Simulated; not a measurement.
Born–Oppenheimer molecular dynamics of BCl2H6NSi (11 atoms, charge 0, multiplicity 1). It starts at the highest image of a converged band. Of that band: A structure lower than the first end lies on the path between it and the top, so the climb from that side starts below the end, which may itself be a saddle point or a shallow side well. Neighbouring images differ by up to 1.9 eV, so the band resolves the path poorly. A vibrational analysis at the climbing image gives one clearly imaginary mode, 1493i cm⁻¹: a first-order saddle point.

All numbers below come from RKS B3LYP-D4/6-31G* in the program.

| Item | Value |
| --- | --- |
| ensemble | NVE (velocity Verlet) |
| time step | 0.5 fs |
| steps asked | 200 |
| starting velocities drawn for | 300 K |
| seed | 11729 |

First frame:

```xyz
11
Properties=species:S:1:pos:R:3
B -0.052 -0.317 0.194
H -0.985 0.282 1.010
Cl 1.437 0.702 0.397
Cl -0.836 -0.370 -1.440
N 0.014 -1.696 0.905
H -0.540 -2.404 0.427
Si 1.348 -2.301 1.909
H 0.906 -3.639 2.378
H 2.619 -2.434 1.159
H 1.527 -1.390 3.063
H -0.814 -0.648 1.334
```

Question: How far do the bonds stretch over the last three quarters of this one trajectory? (Pairs bonded in most of those frames.)

Answer: 
| bond | mean (Å) | spread (Å) | shortest | longest |
| --- | --- | --- | --- | --- |
| B1–H2 | 1.201 | 0.038 | 1.14 | 1.28 |
| B1–Cl3 | 1.921 | 0.127 | 1.71 | 2.08 |
| B1–Cl4 | 1.869 | 0.070 | 1.78 | 1.98 |
| B1–N5 | 1.725 | 0.135 | 1.52 | 1.94 |
| N5–H6 | 1.038 | 0.054 | 0.95 | 1.13 |
| N5–Si7 | 1.874 | 0.085 | 1.69 | 1.99 |
| N5–H11 | 1.076 | 0.105 | 0.89 | 1.23 |
| Si7–H8 | 1.490 | 0.028 | 1.45 | 1.54 |
| Si7–H9 | 1.477 | 0.025 | 1.44 | 1.52 |
| Si7–H10 | 1.473 | 0.015 | 1.45 | 1.50 |

Mean temperature of the second half: 936 K. The conserved energy stayed within 1.1 meV per atom of its start (net change -0.22 meV per atom), so the integration is sound. The kinetic energy rose, since the run started high on the potential surface and went downhill. A run of 0.1 ps of so small a system gives no equilibrium averages. The orbitals stay closed-shell, which can raise the energy where a bond breaks towards radicals; this wasn't checked here.

Time of the run: 6.2 min on 2 threads of Intel(R) Xeon(R) 6975P-C (Granite Rapids), with other jobs on the host, peak memory 0.26 GiB.
